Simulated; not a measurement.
Reactions of `[AlH2][SiH2][SiH2]Cl`.

Computed with an electronic-structure code on PBE0-D4/def2-TZVP structures; ΔE is electronic, products minus reactants. CCSD(T)/CBS adds triple-zeta CCSD(T) − MP2 to the extrapolated MP2 energy (def2 sets, frozen cores). This one scheme is used for every species. Functionals use def2-TZVPP. Elements past krypton have def2 core potentials. For Ge, Sn outer-core shells are correlated without core-valence functions, which leaves a few kJ/mol of doubt a bond. Scalar relativity is left out up to krypton. Each species was taken in one conformer, which may not be the lowest. Close contacts that the SMILES don't draw, and that count in the energies: Cl···Al 2.53 Å in `[AlH2][SiH2][SiH2]Cl`.

```
                                                                             reaction  CCSD(T)/CBS(def2) (eV)
              `[AlH2][SiH2][SiH2]Cl` + `C[SiH3]` → `[AlH2][SiH2]C[SiH3]` + `[SiH3]Cl`                    0.26
                       `[AlH2][SiH2][SiH2]Cl` + `C=O` → `O=C[SiH2][SiH2][AlH2]` + HCl                       ?
            `[AlH2][SiH2][SiH2]Cl` + `NC(O)=S` → `NC(=S)[O][AlH2]` + `[SiH3][SiH2]Cl`                       ?
                    `[AlH2][SiH2][SiH2]Cl` + GeH₄ → `[AlH2][GeH3]` + `[SiH3][SiH2]Cl`                    0.10
`[AlH2][SiH2][SiH2]Cl` + `CO[SiH2][GeH3]` → `[AlH2][SiH2][GeH3]` + `CO[SiH2][SiH2]Cl`                    0.25
            `[AlH2][SiH2][SiH2]Cl` + `O=CB(F)F` → `O=C[SiH2][SiH2][AlH2]` + `FB(F)Cl`                    0.43
      `[AlH2][SiH2][SiH2]Cl` + `[CH3][SnH3]` → `[CH3][SnH2][AlH2]` + `[SiH3][SiH2]Cl`                   -0.06
            `[AlH2][SiH2][SiH2]Cl` + `C[SiH2]N` → `C[SiH2]N[SiH2]Cl` + `[AlH2][SiH3]`                       ?
           `[AlH2][SiH2][SiH2]Cl` + `C[SiH2]C` → `C[SiH](C)[SiH2]Cl` + `[AlH2][SiH3]`                    0.34
                          `[AlH2][SiH2][SiH2]Cl` + H–F → `F[SiH2][AlH2]` + `[SiH3]Cl`                   -0.81
```

Fill in the missing values. (Estimate.)

Computed: `[AlH2][SiH2][SiH2]Cl` + `C=O` → `O=C[SiH2][SiH2][AlH2]` + HCl: +1.36 eV; `[AlH2][SiH2][SiH2]Cl` + `NC(O)=S` → `NC(=S)[O][AlH2]` + `[SiH3][SiH2]Cl`: -0.76 eV; `[AlH2][SiH2][SiH2]Cl` + `C[SiH2]N` → `C[SiH2]N[SiH2]Cl` + `[AlH2][SiH3]`: -0.46 eV.

Largest T1 diagnostic: 0.017, for `NC(=S)[O][AlH2]`.

Wall times of runs on species here (2 to 14 atoms): PBE0-D4/def2-TZVPP single point (26 runs), 0.15 to 5.5 s each on 2 to 4 threads, plus one NVIDIA H100 GPU for one of the runs; PBE0-D4/def2-TZVP relaxation (26 runs), 0.65 s to 2.9 min each on 2 to 4 threads, plus one NVIDIA H100 GPU for one of the runs; CCSD(T)/def2-TZVPP single point (26 runs), 0.25 s to 6.7 min each on 2 to 4 threads, plus one NVIDIA H100 GPU for one of the runs; PBE0-D4/def2-TZVP vibrational analysis (22 runs), 1.2 s to 4.1 min each on 2 to 4 threads. They ran on various AMD EPYC and Arm Neoverse processors (where recorded). Some hosts and some GPUs were shared, so the times are rough. The program was a development build.
